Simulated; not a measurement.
All-electron atom: Cm in [Hg] 5f7 6p5 6d1 7s2 7d1 (not the ground configuration).

Method: Dirac Kohn-Sham, B86b exchange with PBE correlation, spin-unpolarised, spherical densities, finite nucleus; open shells fill j = l - 1/2 first; Fermi nuclear charge, rms radius 5.8153 fm; computed with a radial shooting solver on a logarithmic mesh with Libxc functionals.

Energy parts (hartree):
part                       energy
total                 -31340.4572
kinetic                39262.8977
electron-nucleus      -81668.4055
Hartree                11584.7849
exchange-correlation    -519.7344

Orbitals (lengths in bohr, moments of r in powers of bohr):
[
 {"orbital": "1s1/2", "occ.": "2", "eigenvalue (hartree)": "-4717.799", "<r^4>": "1.560e-07", "small-component weight": "1.41e-01"},
 {"orbital": "2s1/2", "occ.": "2", "eigenvalue (hartree)": "-895.9745", "<r^4>": "0.00002069", "small-component weight": "3.35e-02"},
 {"orbital": "2p1/2", "occ.": "2", "eigenvalue (hartree)": "-866.3642", "<r^4>": "0.00001164", "small-component weight": "3.37e-02"},
 {"orbital": "2p3/2", "occ.": "4", "eigenvalue (hartree)": "-692.1814", "<r^4>": "0.00002368", "small-component weight": "2.79e-02"},
 {"orbital": "3s1/2", "occ.": "2", "eigenvalue (hartree)": "-229.5398", "<r^4>": "0.0007342", "small-component weight": "1.16e-02"},
 {"orbital": "3p1/2", "occ.": "2", "eigenvalue (hartree)": "-215.7847", "<r^4>": "0.0006162", "small-component weight": "1.15e-02"},
 {"orbital": "3p3/2", "occ.": "4", "eigenvalue (hartree)": "-175.2041", "<r^4>": "0.001032", "small-component weight": "9.85e-03"},
 {"orbital": "3d3/2", "occ.": "4", "eigenvalue (hartree)": "-153.3271", "<r^4>": "0.0006460", "small-component weight": "9.74e-03"},
 {"orbital": "3d5/2", "occ.": "6", "eigenvalue (hartree)": "-145.2974", "<r^4>": "0.0007468", "small-component weight": "9.33e-03"},
 {"orbital": "4s1/2", "occ.": "2", "eigenvalue (hartree)": "-60.20665", "<r^4>": "0.01457", "small-component weight": "4.26e-03"},
 {"orbital": "4p1/2", "occ.": "2", "eigenvalue (hartree)": "-53.87368", "<r^4>": "0.01465", "small-component weight": "4.17e-03"},
 {"orbital": "4p3/2", "occ.": "4", "eigenvalue (hartree)": "-43.06789", "<r^4>": "0.02326", "small-component weight": "3.52e-03"},
 {"orbital": "4d3/2", "occ.": "4", "eigenvalue (hartree)": "-32.97715", "<r^4>": "0.02379", "small-component weight": "3.30e-03"},
 {"orbital": "4d5/2", "occ.": "6", "eigenvalue (hartree)": "-31.01891", "<r^4>": "0.02695", "small-component weight": "3.15e-03"},
 {"orbital": "4f5/2", "occ.": "6", "eigenvalue (hartree)": "-17.73447", "<r^4>": "0.02668", "small-component weight": "2.81e-03"},
 {"orbital": "4f7/2", "occ.": "8", "eigenvalue (hartree)": "-17.20580", "<r^4>": "0.02832", "small-component weight": "2.75e-03"},
 {"orbital": "5s1/2", "occ.": "2", "eigenvalue (hartree)": "-13.89811", "<r^4>": "0.2491", "small-component weight": "1.43e-03"},
 {"orbital": "5p1/2", "occ.": "2", "eigenvalue (hartree)": "-11.35094", "<r^4>": "0.2926", "small-component weight": "1.33e-03"},
 {"orbital": "5p3/2", "occ.": "4", "eigenvalue (hartree)": "-8.66417", "<r^4>": "0.4694", "small-component weight": "1.10e-03"},
 {"orbital": "5d3/2", "occ.": "4", "eigenvalue (hartree)": "-4.91699", "<r^4>": "0.7542", "small-component weight": "8.92e-04"},
 {"orbital": "5d5/2", "occ.": "6", "eigenvalue (hartree)": "-4.51575", "<r^4>": "0.8670", "small-component weight": "8.40e-04"},
 {"orbital": "6s1/2", "occ.": "2", "eigenvalue (hartree)": "-2.29288", "<r^4>": "5.808", "small-component weight": "3.54e-04"},
 {"orbital": "6p1/2", "occ.": "2", "eigenvalue (hartree)": "-1.53203", "<r^4>": "9.187", "small-component weight": "2.86e-04"},
 {"orbital": "6p3/2", "occ.": "3", "eigenvalue (hartree)": "-1.08483", "<r^4>": "16.95", "small-component weight": "2.13e-04"},
 {"orbital": "5f5/2", "occ.": "6", "eigenvalue (hartree)": "-0.52154", "<r^4>": "6.257", "small-component weight": "4.27e-04"},
 {"orbital": "5f7/2", "occ.": "1", "eigenvalue (hartree)": "-0.46939", "<r^4>": "7.202", "small-component weight": "4.07e-04"},
 {"orbital": "7s1/2", "occ.": "2", "eigenvalue (hartree)": "-0.30520", "<r^4>": "256.2", "small-component weight": "5.39e-05"},
 {"orbital": "6d3/2", "occ.": "1", "eigenvalue (hartree)": "-0.26906", "<r^4>": "103.8", "small-component weight": "9.26e-05"},
 {"orbital": "6d5/2", "occ.": "0", "eigenvalue (hartree)": "-0.23905", "<r^4>": "129.8", "small-component weight": "8.26e-05"},
 {"orbital": "7p1/2", "occ.": "0", "eigenvalue (hartree)": "-0.16405", "<r^4>": "657.4", "small-component weight": "3.47e-05"},
 {"orbital": "7p3/2", "occ.": "0", "eigenvalue (hartree)": "-0.11941", "<r^4>": "1355", "small-component weight": "2.55e-05"},
 {"orbital": "7d3/2", "occ.": "1", "eigenvalue (hartree)": "-0.02676", "<r^4>": "26660", "small-component weight": "4.31e-06"},
 {"orbital": "7d5/2", "occ.": "0", "eigenvalue (hartree)": "-0.02572", "<r^4>": "28950", "small-component weight": "4.12e-06"}
]

The highest occupied level is 7d3/2 at -0.728 eV. The configuration is held as typed, so some empty levels lie below it. The density falls to 0.001 e/bohr^3 at r = 4.91 bohr. Summed over all electrons, <r^2> = 214.8 bohr^2, which gives a Langevin (diamagnetic) susceptibility term of -170 x 10^-6 cm^3/mol. The electron density at the nucleus is 8.674e+06 e/bohr^3.

Run time: the calculation behind this took 0.32 s of wall time on one thread (processor not recorded).
